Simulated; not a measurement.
`N[SiH]([SiH3])Cl` + `CNB(F)S` → `CN[SiH](N)[SiH3]` + `FB(S)Cl`  (redistribution)

Program: an electronic-structure code. Geometries: PBE0-D4/def2-TZVP. ΔE: electronic, gas phase. CCSD(T)/CBS adds triple-zeta CCSD(T) − MP2 to the extrapolated MP2 energy (def2 sets, frozen cores). Functionals use def2-TZVPP. B3LYP here is the variant with VWN-RPA as its local correlation; programs differ in this. One conformer a species, not always the lowest.

`N[SiH]([SiH3])Cl`:

Z-matrix (Å, degrees):
```
Si
Si 1 2.336
Cl 1 2.083 2 106.1
N 1 1.706 2 109.4 3 124.1
H 1 1.482 2 114.7 3 -115.5
H 2 1.488 1 110.7 3 169.6
H 2 1.486 1 110.2 3 48.5
H 2 1.489 1 108.8 3 -71.0
H 4 1.008 1 120.5 2 -47.4
H 4 1.008 1 120.3 2 166.6
```

`CNB(F)S`:

```xyz
10

C     0.304    0.464   -1.463
N    -0.074   -0.430   -0.393
B    -0.142   -0.099    0.958
F     0.159    1.145    1.356
S    -0.638   -1.341    2.205
H    -0.502    0.578   -2.194
H     0.526    1.447   -1.049
H     1.196    0.108   -1.987
H    -0.302   -1.368   -0.679
H    -0.527   -0.504    3.246
```

`CN[SiH](N)[SiH3]`:

Z-matrix (Å, degrees):
```
C
N 1 1.445
H 1 1.097 2 113.6
H 1 1.095 2 111.1 3 121.9
H 1 1.093 2 109.3 3 -119.9
Si 2 1.715 1 124.9 3 91.8
H 2 1.008 1 113.9 3 -65.1
Si 6 2.356 2 116.1 1 -87.8
N 6 1.714 2 107.6 1 154.2
H 6 1.497 2 103.1 1 30.0
H 8 1.491 6 110.1 2 65.7
H 8 1.493 6 112.7 2 -174.3
H 8 1.491 6 111.2 2 -53.5
H 9 1.006 6 121.1 2 151.3
H 9 1.008 6 120.9 2 -58.6
```

`FB(S)Cl`:

Cartesian coordinates in Å:
```
F -0.669 -0.577 1.167
B -0.458 0.090 0.049
S 1.159 0.159 -0.723
Cl -1.799 0.930 -0.697
H 1.766 -0.602 0.205
```

| level | ΔE (kcal/mol) | difference from CCSD(T)/CBS |
| --- | --- | --- |
| PBE-D4 | 20.7 | -1.0 |
| r2SCAN-D4 | 21.3 | -0.4 |
| ωB97X-V | 21.8 | 0.1 |
| B2PLYP | 21.7 | 0.0 |
| r2SCAN | 21.5 | -0.2 |
| PBE0 | 22.1 | 0.4 |
| B3LYP | 22.2 | 0.5 |
| HF/def2-TZVPP | 24.0 | 2.3 |
| MP2/def2-TZVPP | 20.9 | -0.8 |
| SCS-MP2/def2-TZVPP | 21.1 | -0.6 |
| CCSD(T)/def2-TZVPP | 20.8 | -0.9 |
| HF/def2-QZVPP | 23.9 | 2.2 |
| MP2/def2-QZVPP | 21.3 | -0.4 |
| SCS-MP2/def2-QZVPP | 21.6 | -0.1 |
| HF/CBS(def2) | 23.9 | 2.2 |
| CCSD/CBS(def2) | 22.2 | 0.5 |
| CCSD(T)/CBS | 21.7 | 0 |

Largest T1 diagnostic among the species: 0.012.

In def2-TZVPP, CCSD(T) changes the Hartree–Fock value by −3.2 kcal/mol (the triples alone add −0.6 kcal/mol) and MP2 changes it by −3.1 kcal/mol. From PBE to PBE0 (25 % exact exchange), in def2-TZVPP and without D4, ΔE moves by +1.0 kcal/mol.

CCSD(T)/CBS has its own doubt, a few kJ/mol and more with outer-core shells, so smaller differences from it don't rank the levels.

Wall times of runs on species here (5 to 15 atoms): PBE-D4/def2-TZVPP single point (4 runs), 1.5 to 6.5 s each on 2 to 4 threads, plus one NVIDIA H100 GPU for one of the runs; r2SCAN-D4/def2-TZVPP single point (4 runs), 2.8 to 8.5 s each on 2 to 4 threads, plus one NVIDIA H100 GPU for one of the runs; PBE0-D4/def2-TZVP relaxation (4 runs), 13 to 60 s each on 2 to 4 threads, plus one NVIDIA H100 GPU for one of the runs; PBE0-D4/def2-TZVP vibrational analysis (2 runs), 40 s to 3.4 min each on 2 threads. They ran on AMD EPYC 7R13 or Intel Xeon Platinum 8488C (where recorded). Some hosts and some GPUs were shared, so the times are rough. The program was a development build.
